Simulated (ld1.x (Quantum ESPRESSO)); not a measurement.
**Pseudopotential generation for I: PAW, PBE, fully relativistic.**

ld1.x (Quantum ESPRESSO) 7.5 input, shortened:

```
&input
   title='I', zed=53., rel=2, dft='PBE', iswitch=3,
   config='[Kr] 4d10 5s2 5p5', rel_dist='average'
 /
 &inputp
   pseudotype=3, lpaw=.true., tm=.true., lloc=-1, rcloc=1.40,
   nlcc=.true., new_core_ps=.true.,
   which_augfun='PSQ', rmatch_augfun_nc=.true.
 /
6
5S  1  0   2.00   0.00  1.05  1.45  0.0
5S  1  0   0.00   1.90  1.05  1.45  0.0
4P  2  1   6.00   0.00  1.10  1.30  0.0
5P  3  1   5.00   0.00  1.10  1.30  0.0
4D  3  2  10.00   0.00  0.85  1.00  0.0
4D  3  2   0.00  -1.15  0.85  1.00  0.0
 &test
   configts(1)='4p6 4d10 5s2 5p5'
 /
```

Open shells are filled in proportion to 2j + 1 (rel_dist='average').

(1) Does this generation succeed?

Answers

(1) No. ld1.x (Quantum ESPRESSO) 7.5 stopped with "new_paw_hamiltonian: negative rho": the pseudo-density turned negative during the self-consistent test, most likely because a state had been found with a wrong node count and its wave set to zero before. Before that it printed "Warning: n=1, l=0 expected 0 nodes, found 1".

Time and hardware: the run behind this lasted 0.89 s of wall time on one thread (processor not recorded).
